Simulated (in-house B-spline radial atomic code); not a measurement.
**Ionising At LX (At59+) with different functionals**

Computed with a B-spline radial code for spherical atoms: scalar-relativistic (spin-free X2C) Hamiltonian, Fermi nucleus of rms radius 5.53912 fm, spin-polarised at highest spin, spherical fractional occupations for the functionals. The ionisation energy is the difference of two self-consistent energies, [Ar] 3d8 → [Ar] 3d7, without Breit or QED terms; ε is the level of the shell that loses the electron (its least bound occupied spin orbital). There is no spin-orbit coupling in this Hamiltonian.

Hybrids are left out here: with spherical fractional occupations of an open shell their exact exchange keeps a self-interaction that integer-occupation calculations don't have.

```tsv
method	rung	ΔSCF (eV)	-ε(3d) (eV)
OLYP	GGA	6340.0	6263.5
PBE	GGA	?	?
TPSS	meta-GGA	6332.2	6255.6
revTPSS	meta-GGA	?	?
```

Task: What does PBE give?

Result: ΔSCF 6333.4 eV, and -ε(3d) = 6256.5 eV.

Task: What does revTPSS give?

Result: ΔSCF 6332.0 eV, and -ε(3d) = 6255.5 eV.

Task: How do they compare with the NIST value?

Result: NIST lists 6279 eV ± 7 (tabulated theory, ground level to ground level). Errors run from +53.0 to +61.0 eV. The correlated functionals all miss on the same side by more than they spread, so the cause is common to them (spin-orbit coupling, Breit-QED terms, multiplet and fine-structure energies, or a listed next ion that isn't the cheapest removal here) and closeness doesn't rank the functionals.

Run times: 4 timed runs behind this needed 0.17 to 0.31 s of wall time each, on one thread (processor not recorded).
